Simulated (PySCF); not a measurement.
**Two-dimensional NMR puzzle**

Compound of formula C10H18. Correlations simulated from computed shifts and the bond graph:

HSQC (one-bond C–H):
```csv
δH,δC
1.58,29.0
1.42,36.2
1.21,29.0
0.81,36.2
0.48,44.0
```

COSY cross peaks (H two or three bonds apart, from the bond graph; peaks can be absent where the dihedral angle is near 90°):
```csv
δH,δH
1.58,1.42
1.58,1.21
1.58,0.81
1.42,1.21
1.42,0.81
1.42,0.48
1.21,0.81
0.81,0.48
```

HMBC (two and three bonds, from the bond graph):
```csv
δH,δC
1.58,"44.0, 36.2, 29.0"
1.42,"44.0, 36.2, 29.0"
1.21,"44.0, 36.2, 29.0"
0.81,"44.0, 36.2, 29.0"
0.48,"44.0, 36.2, 29.0"
```

PySCF calculation with shielding tensors at PBE0/pcSseg-1 (GIAO) and coordinates at the PBE0-D3(BJ)/def2-SVP level; isolated molecule, one conformer, no relativistic terms, rapidly exchanging positions averaged.

Chemical shifts δ = σref − σ; 1H (σ = 31.27 ppm), 13C (σ = 184.41 ppm) vs TMS, all at this level.

Exchangeable hydrogens are left out of these lists.

Problem. Which molecule is this?

Solution. trans-decalin.

Structure with atom numbers: `[CH2:1]1[CH2:2][CH2:3][C@H:4]2[CH2:5][CH2:6][CH2:7][CH2:8][C@@H:9]2[CH2:10]1` (H(Xn): hydrogen on atom n). Ha(C5), Ha(C6), Ha(C7), Ha(C8) are cis to C3 on the ring; Ha(C1), Ha(C2), Ha(C3), Ha(C10) are cis to C5 on the ring; Hb(C5), Hb(C6), Hb(C7), Hb(C8) are trans to C3 on the ring; Hb(C1), Hb(C2), Hb(C3), Hb(C10) are trans to C5 on the ring.

1. δC 44.0 is C4/C9, an sp3 CH in a ring (δH 0.48).
2. δC 36.2 is C3/C5/C8/C10, an sp3 CH2 in a ring (δH 0.81, 1.42).
3. δC 29.0 is C1/C2/C6/C7, an sp3 CH2 in a ring (δH 1.21, 1.58).
4. COSY links 1.58–1.42, 1.58–1.21, 1.58–0.81, 1.42–1.21, 1.42–0.81, 1.42–0.48.

The data come from this structure; uniqueness wasn't tested.

Shifts are as computed. Against solution values, carbons near 30 ppm lie about +2 ppm off and those near 130 ppm about +5 ppm. Of 1211 compounds with measured shifts, 218 miss one by over three times the rms of a fit or turn the order of signals round; such compounds aren't used in these exercises.

Time and hardware: the PBE0/pcSseg-1 NMR shielding run behind this (28 atoms in its input) took 77 s of wall time on one thread (processor not recorded).
